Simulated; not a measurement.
Values are calculated unless marked as measured or tabulated.
Ni+, 27 electrons, occupied as [Ar] 3d9 (the NIST ground configuration). Level of theory: non-relativistic Kohn-Sham, revTPSS, spin-polarised, spherical densities, point nucleus; open shells are filled with parallel spins first; meta-GGA in the generalised Kohn-Sham scheme (a radial shooting solver on a logarithmic mesh with Libxc functionals).

Unscreened Slater integrals over Kohn-Sham orbitals (hartree). They are taken over the spin-up orbitals.

| integral | value |
|---|---|
| F0(3d,3d) | 0.90033 |
| F2(3d,3d) | 0.40088 |
| F4(3d,3d) | 0.24660 |
| F0(3d,3p) | 1.0062 |
| F2(3d,3p) | 0.46297 |
| G1(3d,3p) | 0.57286 |
| G3(3d,3p) | 0.34417 |
| F0(3d,3s) | 1.0255 |
| G2(3d,3s) | 0.43035 |
| F0(3p,3p) | 1.1452 |
| F2(3p,3p) | 0.57113 |
| F0(3p,3s) | 1.1695 |
| G1(3p,3s) | 0.77383 |
| F0(3s,3s) | 1.1960 |

Derived for the open shells (J is the average intra-shell exchange parameter used in DFT+U). 3d: Racah B = F2/49 - 5 F4/441 = 0.005385 hartree, C = 35 F4/441 = 0.01957 hartree, C/B = 3.63, F4/F2 = 0.615, J = (F2 + F4)/14 = 0.04625 hartree.

Cost: the calculation behind this took 0.16 s (wall time) on one thread (processor not recorded).
